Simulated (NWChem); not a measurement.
System: C$_{2}$H$_{9}$AlO; SMILES of its parts CO.[CH3][AlH2]

NWChem input:

```
start job
memory heap 200 mb stack 900 mb global 1100 mb
geometry units angstroms noautosym nocenter noautoz
  Al     0.654524    -0.779944    -0.198916
  H      0.992549    -0.318211    -1.705571
  H      1.913446    -1.016351     0.777986
  C     -1.002942    -1.806933     0.089981
  H     -1.259869    -1.904703     1.158062
  H     -0.891183    -2.831920    -0.305505
  H     -1.876900    -1.372825    -0.425896
  C     -0.493896     2.033343    -0.122081
  O      0.231469     1.031422     0.582395
  H     -0.804188     2.831043     0.568081
  H     -1.387986     1.548381    -0.532699
  H      0.100799     2.448020    -0.950114
  H      1.003941     1.399018     1.030615
end
basis spherical
  * library 6-31g*
end
dft
  xc hfexch
  iterations 150
  mulliken
end
task dft energy
esp
  recalculate
  probe 0.07
  range 0.3
  factor 1.0
  spacing 0.02
end
task esp
```

Parts of the log:

```
             Northwest Computational Chemistry Package (NWChem) 7.3.0
             --------------------------------------------------------

                             Geometry "geometry" -> ""
                             -------------------------

 Output coordinates in angstroms (scale by  1.889725989 to convert to a.u.)

  No.       Tag          Charge          X              Y              Z
 ---- ---------------- ---------- -------------- -------------- --------------
    1 Al                  13.0000     0.65452400    -0.77994400    -0.19891600
    2 H                    1.0000     0.99254900    -0.31821100    -1.70557100
    3 H                    1.0000     1.91344600    -1.01635100     0.77798600
    4 C                    6.0000    -1.00294200    -1.80693300     0.08998100
    5 H                    1.0000    -1.25986900    -1.90470300     1.15806200
    6 H                    1.0000    -0.89118300    -2.83192000    -0.30550500
    7 H                    1.0000    -1.87690000    -1.37282500    -0.42589600
    8 C                    6.0000    -0.49389600     2.03334300    -0.12208100
    9 O                    8.0000     0.23146900     1.03142200     0.58239500
   10 H                    1.0000    -0.80418800     2.83104300     0.56808100
   11 H                    1.0000    -1.38798600     1.54838100    -0.53269900
   12 H                    1.0000     0.10079900     2.44802000    -0.95011400
   13 H                    1.0000     1.00394100     1.39901800     1.03061500

 Effective nuclear repulsion energy (a.u.)     169.3252443119

  xc_inp: hfexch multiplicative factor not found.

                                 NWChem DFT Module
                                 -----------------

 Summary of "ao basis" -> "ao basis" (spherical)
 ------------------------------------------------------------------------------
       Tag                 Description            Shells   Functions and Types
 ---------------- ------------------------------  ------  ---------------------
 Al                          6-31g*                  8       18   4s3p1d
 H                           6-31g*                  2        2   2s
 C                           6-31g*                  6       14   3s2p1d
 O                           6-31g*                  6       14   3s2p1d

            General Information
            -------------------
          SCF calculation type: DFT
          Wavefunction type:  closed shell.
          No. of atoms     :    13
          No. of electrons :    42
           Alpha electrons :    21
            Beta electrons :    21
          Charge           :     0
          Spin multiplicity:     1
          Use of symmetry is: off; symmetry adaption is: off
          Maximum number of iterations: 150
          AO basis - number of functions:    78
                     number of shells:    44
          Convergence on energy requested:  1.00D-06
          Convergence on density requested:  1.00D-05
          Convergence on gradient requested:  5.00D-04

              XC Information
              --------------
                     Hartree-Fock (Exact) Exchange  1.000

      Superposition of Atomic Density Guess
      -------------------------------------

 Sum of atomic energies:        -396.41760408

      Non-variational initial energy
      ------------------------------

 Total energy =    -398.238623
 1-e energy   =    -881.194463
 2-e energy   =     313.630596
 HOMO         =      -0.334043
 LUMO         =       0.041477

     ---------------------------------------------
      Total Density - Mulliken Population Analysis
     ---------------------------------------------

    Atom       Charge   Shell Charges
 -----------   ------   -------------------------------------------------------
    1 Al  13    12.39   2.00  2.00  5.97  0.84  0.96  0.24  0.24  0.14
    2 H    1     1.21   0.49  0.72
    3 H    1     1.21   0.49  0.72
    4 C    6     7.14   2.00  0.73  2.15  0.74  1.51  0.02
    5 H    1     0.75   0.45  0.29
    6 H    1     0.75   0.45  0.29
    7 H    1     0.75   0.45  0.29
    8 C    6     6.20   2.00  0.69  1.82  0.64  1.00  0.05
    9 O    8     8.78   2.00  0.90  3.01  0.89  1.95  0.02
   10 H    1     0.80   0.48  0.32
   11 H    1     0.79   0.48  0.31
   12 H    1     0.80   0.48  0.32
   13 H    1     0.44   0.35  0.09

   convergence    iter        energy       DeltaE   RMS-Dens  Diis-err
 ---------------- ----- ----------------- --------- --------- ---------
 d= 0,ls=0.0,diis     1   -397.6679981024 -5.67D+02  5.80D-03  3.73D-01
 d= 0,ls=0.0,diis     2   -397.7215958495 -5.36D-02  1.89D-03  4.53D-02
 d= 0,ls=0.0,diis     3   -397.7273595052 -5.76D-03  6.91D-04  4.88D-03
 d= 0,ls=0.0,diis     4   -397.7280623269 -7.03D-04  1.35D-04  2.13D-04
 d= 0,ls=0.0,diis     5   -397.7280889823 -2.67D-05  5.13D-05  1.18D-05
  Resetting Diis
 d= 0,ls=0.0,diis     6   -397.7280914157 -2.43D-06  1.65D-05  7.25D-07
 d= 0,ls=0.0,diis     7   -397.7280916079 -1.92D-07  2.66D-06  3.56D-08

         Total DFT energy =     -397.728091607935
      One electron energy =     -884.790799605962
           Coulomb energy =      357.726036662580
    Exchange-Corr. energy =      -39.988572976456
 Nuclear repulsion energy =      169.325244311903

 Numeric. integr. density =        0.000000000000

                       DFT Final Molecular Orbital Analysis
                       ------------------------------------

 Vector   19  Occ=2.000000D+00  E=-4.800906D-01
              MO Center=  5.7D-01, -7.8D-01, -2.0D-01, r^2= 3.7D+00
   Bfn.  Coefficient  Atom+Function         Bfn.  Coefficient  Atom+Function
  ----- ------------  ---------------      ----- ------------  ---------------
     6      0.333998   1 Al s                22      0.193483   3 H  s
    20      0.192366   2 H  s                26      0.189791   4 C  py
     2     -0.181644   1 Al s                60      0.155741   9 O  py
    19      0.153385   2 H  s                21      0.153253   3 H  s
    61      0.141797   9 O  pz               64      0.125160   9 O  py

 Vector   20  Occ=2.000000D+00  E=-3.818779D-01
              MO Center=  1.3D+00, -8.0D-01, -1.5D-01, r^2= 2.9D+00
   Bfn.  Coefficient  Atom+Function         Bfn.  Coefficient  Atom+Function
  ----- ------------  ---------------      ----- ------------  ---------------
    22      0.356413   3 H  s                20     -0.273155   2 H  s
     9      0.259144   1 Al pz               21      0.245855   3 H  s
    19     -0.190750   2 H  s                 7      0.167704   1 Al px
     5     -0.115174   1 Al pz               25     -0.095831   4 C  px
     3     -0.075748   1 Al px               17     -0.073121   1 Al d  1

 Vector   21  Occ=2.000000D+00  E=-3.716452D-01
              MO Center= -1.4D-01, -1.2D+00, -3.3D-01, r^2= 2.9D+00
   Bfn.  Coefficient  Atom+Function         Bfn.  Coefficient  Atom+Function
  ----- ------------  ---------------      ----- ------------  ---------------
    25      0.316662   4 C  px                7     -0.245589   1 Al px
    20     -0.242159   2 H  s                29      0.236894   4 C  px
    26      0.211051   4 C  py               19     -0.167091   2 H  s
    30      0.164097   4 C  py               28      0.151747   4 C  s
     8     -0.137715   1 Al py                9      0.126427   1 Al pz

[...]

                     NWChem Electrostatic Potential Fit Module
                     -----------------------------------------

 Atom parameters

 Number of atoms is                                   13
 Number of basis functions is                         78

 Grid parameters

 Maximum number of grid points is                  49906
 Number of grid points is                          49905
 Grid range                                     0.300000 nm
 Grid spacing                                   0.020000 nm
 Probe radius                                   0.070000 nm
 Atom radius factor                             1.000000

 Atomic radii

    1    0.100000
    6    0.147000
    8    0.136000
   13    0.195000
 FASTESP  F
  using M.O. file = ./job.movecs

    Atom              Coordinates                           Charge

                                                  ESP

    1 Al    0.065452   -0.077994   -0.019892    0.697761
    2 H     0.099255   -0.031821   -0.170557   -0.337895
    3 H     0.191345   -0.101635    0.077799   -0.341105
    4 C    -0.100294   -0.180693    0.008998   -0.367620
    5 H    -0.125987   -0.190470    0.115806    0.024578
    6 H    -0.089118   -0.283192   -0.030551    0.050097
    7 H    -0.187690   -0.137283   -0.042590    0.038924
    8 C    -0.049390    0.203334   -0.012208    0.219133
    9 O     0.023147    0.103142    0.058240   -0.488251
   10 H    -0.080419    0.283104    0.056808    0.004497
   11 H    -0.138799    0.154838   -0.053270    0.061552
   12 H     0.010080    0.244802   -0.095011    0.018293
   13 H     0.100394    0.139902    0.103062    0.420037
                                            ------------
                                               -0.000000

 Dipole moment                                  1.993287

 Quadrupole moment Qxx                         -5.773043
                   Qyy                         12.942712
                   Qzz                         -7.169669

 RMS deviation kJ/mol                           0.060426

 RRMS %                                        20.063098
```

Level: Hartree-Fock/6-31G* (spherical d). The geometry was optimised at PBE0/def2-SVP.
